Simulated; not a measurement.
**Question.** Name a neutral molecule of Al, C, N and H with HOMO energy (ωB97M-V/def2-TZVPP) between -9.20 and -8.90 eV and HOMO–LUMO gap (B3LYP/def2-TZVPP) between 4.90 and 5.20 eV (PBE0-D4/def2-TZVP geometry).

**Answer.** `N=[CH][AlH][NH2]` (-9.17 eV, 5.18 eV). Other molecules can fit too; these were computed, each in one conformer that needn't be the lowest.

B3LYP here is the variant with VWN-RPA as its local correlation; programs differ in this.

Wall-clock time of a run on this molecule: PBE0-D4/def2-TZVP vibrational analysis, 90 s. It ran on 2 threads of Arm Neoverse V2. Shared host; development build.
